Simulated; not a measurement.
Reactions of `[CH3][GaH][CH2]Cl`.

Calculated with an electronic-structure code (gas phase, PBE0-D4/def2-TZVP geometries, no zero-point term in ΔE). CCSD(T)/CBS adds triple-zeta CCSD(T) − MP2 to the extrapolated MP2 energy (def2 sets, frozen cores). This one scheme is used for every species, atoms too. For atomizations the MP2-based limit and the directly extrapolated one differ by several kJ/mol either way, and by 10 to 25 for some Ge, Se and Sn compounds, so smaller differences from it don't rank the levels. DFT in def2-TZVPP. Open shells (•) are unrestricted, without spin–orbit coupling. Spin–orbit coupling would lower the free atoms: a little for C, Cl; clearly for Ga. Bonds to Ga are less sure, by a few kJ/mol each and by 10 to 20 or more in all where they break to atoms, as the def2 sets lack core-valence functions. Scalar relativity is left out up to krypton. One conformer a species, not always the lowest. Close contacts that the SMILES don't draw, and that count in the energies: Cl···Ga 2.74 Å in `[CH3][GaH][CH2]Cl`; S···Ga 2.67 Å in `[CH3][GaH][CH2]S`.

```tsv
reaction	CCSD(T)/CBS(def2) (eV)
`[CH3][GaH][CH2]Cl` + CH₄ → `[CH3][GaH][CH3]` + `CCl`	0.09
`[CH3][GaH][CH2]Cl` → `[CH2]` (triplet) + `[CH3][GaH][Cl]`	?
`[CH3][GaH][CH2]Cl` → 2 C• + Cl• + Ga• + 6 H•	33.98
`[CH3][GaH][CH2]Cl` + HCl → `ClCCl` + `[CH3][GaH2]`	?
`[CH3][GaH][CH2]Cl` + `C=N` → `C=[N][GaH][CH3]` + `CCl`	-0.39
`[CH3][GaH][CH2]Cl` + H₂S → `[CH3][GaH][CH2]S` + HCl	-0.23
`[CH3][GaH][CH2]Cl` + `BN` → `B[NH][GaH][CH3]` + `CCl`	?
`[CH3][GaH][CH2]Cl` + `FC[SiH3]` → `FC[SiH2]CCl` + `[CH3][GaH2]`	0.02
`[CH3][GaH][CH2]Cl` + `SS` → `[CH3][GaH][S]S` + `CCl`	-1.15
`[CH3][GaH][CH2]Cl` + CH₄ → `C[CH2][GaH][CH3]` + HCl	-0.05
```

**Question.** Fill in the missing values. (Best estimate.)

**Answer.** The calculation gave: `[CH3][GaH][CH2]Cl` → `[CH2]` (triplet) + `[CH3][GaH][Cl]`: +2.76 eV; `[CH3][GaH][CH2]Cl` + HCl → `ClCCl` + `[CH3][GaH2]`: +0.74 eV; `[CH3][GaH][CH2]Cl` + `BN` → `B[NH][GaH][CH3]` + `CCl`: -0.57 eV.

Largest T1 diagnostic: 0.015, for `C=[N][GaH][CH3]`.

Wall times of runs on species here (2 to 13 atoms): PBE0-D4/def2-TZVPP single point (20 runs), 0.2 to 3.7 s each; PBE0-D4/def2-TZVP relaxation (20 runs), 0.6 to 77 s each; CCSD(T)/def2-TZVPP single point (20 runs), 0.25 s to 3.1 min each; PBE0-D4/def2-TZVP vibrational analysis (18 runs), 1.5 s to 2.7 min each. They ran on 2 to 4 threads of various AMD EPYC and Arm Neoverse processors (where recorded). Some hosts were shared, and the program was a development build.
